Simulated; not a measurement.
[FeCp(C5H4CCH)]+ (C12H10Fe⁺). Total charge 1; doublet. Geometry PBE-D4/def2-SVP.

```
atom    x (Å)    y (Å)    z (Å)
 Fe1   0.0405   0.2133  -0.3648
  C2  -2.0228   0.2106  -0.3011
  C3  -1.6145   0.3002  -1.6755
  C4  -0.8443   1.4951  -1.8337
  C5  -0.7635   2.1486  -0.5631
  C6  -1.4942   1.3598   0.3915
  H7  -2.6285  -0.5910   0.1411
  H8  -1.8340  -0.4324  -2.4631
  H9  -0.3560   1.8270  -2.7595
 H10  -0.2222   3.0800  -0.3520
 H11  -1.6284   1.5943   1.4554
 C12   0.9332  -1.1035   1.0873
 C13   0.3195  -1.5790   2.2707
 C14  -0.1807  -2.0066   3.3052
 C15   1.6762   0.1281   0.9461
 C16   2.1013   0.2405  -0.4192
 C17   1.5958  -0.8991  -1.1394
 C18   0.8587  -1.7157  -0.2195
 H19  -0.6119  -2.3938   4.2220
 H20   1.8824   0.8351   1.7594
 H21   2.7101   1.0531  -0.8362
 H22   1.7486  -1.1121  -2.2052
 H23   0.3346  -2.6525  -0.4463
```

Single mean-field runs in def2-TZVP are fitted with def2-universal-jkfit. At HF/STO-3G the charge 1 doublet is spin-contaminated (final ⟨S²⟩ up to 2.73, 0.75 for a pure state).

Question: Estimate the α-spin orbital energies around the gap (eV) with HF/STO-3G, PBE-D4/def2-SVP, PBE-D4/def2-TZVP, PBE0-D4/def2-SVP, BHLYP-D4/def2-TZVP.

Answer: 
```tsv
orbital	HF/STO-3G	PBE-D4/def2-SVP	PBE-D4/def2-TZVP	PBE0-D4/def2-SVP	BHLYP-D4/def2-TZVP
HOMO−9	-18.65	-13.80	-13.76	-15.30	-16.25
HOMO−8	-18.47	-12.32	-12.27	-13.82	-16.01
HOMO−7	-18.29	-11.97	-11.91	-13.54	-15.55
HOMO−6	-18.22	-11.60	-11.57	-13.27	-15.26
HOMO−5	-15.43	-11.20	-11.15	-12.94	-14.54
HOMO−4	-15.00	-11.05	-11.03	-12.88	-14.14
HOMO−3	-13.32	-10.80	-10.80	-12.69	-13.53
HOMO−2	-13.31	-10.46	-10.42	-12.04	-12.82
HOMO−1	-12.45	-10.33	-10.32	-11.84	-12.67
HOMO	-11.29	-10.20	-10.19	-11.17	-11.82
LUMO	2.76	-7.37	-7.33	-6.54	-5.39
LUMO+1	2.91	-7.19	-7.14	-6.31	-5.06
LUMO+2	3.38	-5.23	-5.25	-4.20	-3.05
LUMO+3	3.41	-4.24	-4.27	-3.18	-2.35
LUMO+4	3.69	-4.22	-4.26	-3.14	-2.22
LUMO+5	5.79	-4.14	-4.21	-3.08	-1.97
β HOMO	-11.97	-9.60	-9.59	-11.18	-11.92
β LUMO	1.86	-9.13	-9.09	-7.12	-5.30
```

Run times: 5 timed runs behind this (inputs of 23 atoms) took 1.5 to 6 s of wall time each (median 3.9 s), on one NVIDIA H100 GPU, with 2 threads of AMD EPYC 7R13. Among them: PBE-D4/def2-SVP single point, 3.1 s; PBE-D4/def2-TZVP single point, 3.9 s; PBE0-D4/def2-SVP single point, 4 s; BHLYP-D4/def2-TZVP single point, 6 s. Launch command: `dft run in.yaml --threads 2 --pin off --events-out ev --progress --plain --max-ram 22528MiB --backend cuda --devices 0, --max-vram 18GiB`. The times give a sense of scale, and aren't a controlled comparison. The hosts and some GPUs were shared with other jobs. The program was a development build.
